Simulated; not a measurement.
def2 core potentials replace the inner electrons of In.

Cartesian coordinates (Å):
```xyz
82

In    -2.3704     0.7033    -1.0008
P     -3.7568    -0.8133     0.5795
P     -0.7528    -0.7446    -2.2811
P     -0.7319     2.2082     0.5489
In    -5.4269    -2.3745    -0.8695
In    -2.3231    -2.3174    -3.8233
In    -2.3431    -2.3395     1.9832
In     0.6959    -2.3640    -1.0037
In     0.6946     0.7086    -3.8808
In     0.7133     0.7183     1.9582
In     0.6763     3.7396    -0.9981
P     -3.7613    -3.7497    -2.1826
P     -0.8207    -3.7526     0.5747
P     -0.7614    -0.7582     3.4790
P      2.2014    -0.7293     0.5492
P      2.2648     2.2659    -2.2845
In    -2.3866    -5.4190    -0.8738
In     3.7358     0.6754    -0.9974
P     -6.7238    -3.8874     0.7750
P     -3.7587    -3.7573     3.5798
P      2.2525     2.2568     3.5073
P      2.2886     5.2080     0.6287
In    -5.2927    -5.2739    -3.7393
In    -5.4853    -5.4774     2.3207
In     3.6917     3.6900    -3.9078
In     3.7810     3.7815     2.0733
P     -3.8986    -6.7158     0.7715
P      5.2056     2.2865     0.6294
In    -8.4887    -5.3865    -0.5872
In     3.7265     6.7985    -0.7999
P     -6.6416    -6.6271    -1.9327
P      5.1766     5.1741    -2.1167
In    -5.3988    -8.4775    -0.5937
In     6.7985     3.7214    -0.7996
P      5.2470     5.2449     3.7072
P      5.3217     8.0469     1.0055
In     6.9583     6.9522     2.6883
P      8.0505     5.3133     1.0061
H     -3.3341     1.9247    -1.7781
H     -4.4291     0.0253     1.5325
H     -1.4145     3.0469     1.4942
H     -6.4542    -1.2033    -1.6469
H     -1.1531    -3.3678    -4.5785
H     -3.3689    -1.1492    -4.5876
H      1.9174    -3.3257    -1.7835
H      1.9043    -0.2950    -4.6344
H     -0.3118     1.9274    -4.6163
H     -0.2528     4.9965    -1.7580
H      0.0184    -4.4272     1.5255
H     -1.4403     0.0950     4.4071
H      0.0937    -1.4367     4.4060
H      3.0381    -1.4144     1.4945
H     -1.2179    -6.4470    -1.6540
H      4.9915    -0.2558    -1.7565
H     -7.4502    -3.0135     1.6512
H     -4.3416    -2.8215     4.4965
H     -2.8207    -4.3458     4.4904
H      1.5304     3.0708     4.4373
H      3.0632     1.5354     4.4406
H      1.5819     6.0400     1.5616
H     -4.1979    -6.3781    -4.5360
H     -6.3984    -4.1743    -4.5273
H     -6.2589    -6.2517     3.6706
H      4.9675     2.7375    -4.6070
H      2.7415     4.9662    -4.6091
H     -3.0245    -7.4443     1.6456
H      6.0365     1.5787     1.5624
H     -9.3647    -4.2489    -1.5797
H     -9.1958    -6.4239     0.6309
H      2.9337     8.1377    -1.5632
H     -7.4623    -7.4456    -2.7830
H      6.0537     6.0492    -2.8418
H     -4.2617    -9.3498    -1.5901
H     -6.4346    -9.1888     0.6232
H      8.1362     2.9258    -1.5626
H      4.4039     5.9293     4.6397
H      5.9295     4.4011     4.6402
H      4.5711     9.0053     1.7614
H      6.1459     8.9905     0.3098
H      7.8869     7.8794     3.8127
H      9.0060     4.5603     1.7628
H      8.9967     6.1351     0.3111
```
Charge 0, spin multiplicity 1.

**Question.** What dipole moment, total energy and vertical electron affinity (Delta-SCF) does PBE-D3(BJ)/def2-SVP give?

**Answer.** 
| Quantity | Result |
|---|---|
| dipole moment | 48.30 D |
| total energy | -275392.71 eV |
| vertical electron affinity (Delta-SCF) | 2.24 eV |
